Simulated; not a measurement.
Reactions of CH$_{5}$GaO$_{2}$, SMILES `C[O][GaH][OH]`.

Computed with an electronic-structure code on PBE0-D4/def2-TZVP structures; ΔE is electronic, products minus reactants. CCSD(T)/CBS is the MP2 limit (def2-TZVPP, def2-QZVPP) plus CCSD(T) − MP2 in def2-TZVPP, frozen cores. This one scheme is used for every species. DFT in def2-TZVPP. B3LYP here is the variant with VWN-RPA as its local correlation; programs differ in this. Open shells (•) are unrestricted, without spin–orbit coupling. For Ga, Se outer-core shells are correlated without core-valence functions, which leaves a few kJ/mol of doubt a bond. Scalar relativity is left out up to krypton. Each species was taken in one conformer, which may not be the lowest.

```csv
reaction,B3LYP-D4 (eV)
`C[O][GaH][OH]` + `C=C1N[SiH2]1` → `C=C1[SiH2]N1C` + `[OH][GaH][OH]`,-0.45
`C[O][GaH][OH]` + H₂Se → `[OH][GaH][SeH]` + CH₃OH,-0.47
`C[O][GaH][OH]` + `F[C](F)F`• → `C[O][Ga][OH]`• + trifluoromethane,-1.18
`C[O][GaH][OH]` + `N#CCCO` → `COCCC#N` + `[OH][GaH][OH]`,-0.16
`C[O][GaH][OH]` + `O[SiH2]B(F)F` → `O[SiH2][GaH][OH]` + `COB(F)F`,-1.21
```

(1) Give the CCSD(T)/CBS values in the same order. (Estimate.)

Largest T1 diagnostic: 0.017, for `C[O][Ga][OH]`•.

## Answers

(1) The program gave: -0.47, -0.49, -1.14, -0.18, -1.15 eV.

Wall times of runs on species here: PBE0-D4/def2-TZVP vibrational analysis (13 runs), 4.5 s to 2.4 min each. They ran on 2 to 4 threads of various AMD EPYC and Arm Neoverse processors (where recorded), plus one NVIDIA H100 GPU for 2 of the runs. Some shared hosts and GPUs; development build.
